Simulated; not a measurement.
Breaking the Ge2–H3 bond in BGeH5 (SMILES [BH2][GeH3]) (multiplicity 1 held, fragments rigid). Energies count from the point at 1.540 Å.
Geometry at that point (charge 0, multiplicity 1):
```xyz
7

B     -1.68448    -0.08981    -0.38806
Ge     0.32433     0.01333     0.07253
H      1.16136    -1.18219    -0.41786
H      0.93481     1.29603    -0.53232
H      0.50580     0.12015     1.60208
H     -2.40523     0.79344    -0.04632
H     -2.15298    -1.00476    -0.98629
```

R- and RO- levels are restricted; in cc, def2 and unpolarised 6-31G sets they are followed outwards from rest. Unrestricted levels (U-) break spin symmetry where that is lower. Curves can end on different states.

Frozen-core correlation. Filled d and f shells under p-block atoms count as core.

The values were computed with an electronic-structure code.

Q: One of these levels gives 3.666 eV for the energy at R = 4.927 Å. Which?
A) U-CCSD/cc-pVDZ
B) R-SCS-MP2/cc-pVDZ
C) R-CCSD/cc-pVDZ
D) R-HF/cc-pVDZ

A: A, U-CCSD/cc-pVDZ. The others give 7.168 (R-HF/cc-pVDZ), 4.632 (R-SCS-MP2/cc-pVDZ), 4.078 (R-CCSD/cc-pVDZ). With the bond stretched this far, restricted CCSD ends too high, as do R-HF and R-SCS-MP2: this is a failure of these methods on a closed-shell reference, not the bond's true energy.

Doubts at one or more of the structures used: a restricted determinant that unrestricted orbitals would lower (R-HF/cc-pVDZ, R-SCS-MP2/cc-pVDZ, R-CCSD/cc-pVDZ); other coupled-cluster roots lie near (R-CCSD/cc-pVDZ); T1 above 0.05 (R-CCSD/cc-pVDZ); a spin-contaminated determinant (U-CCSD/cc-pVDZ).
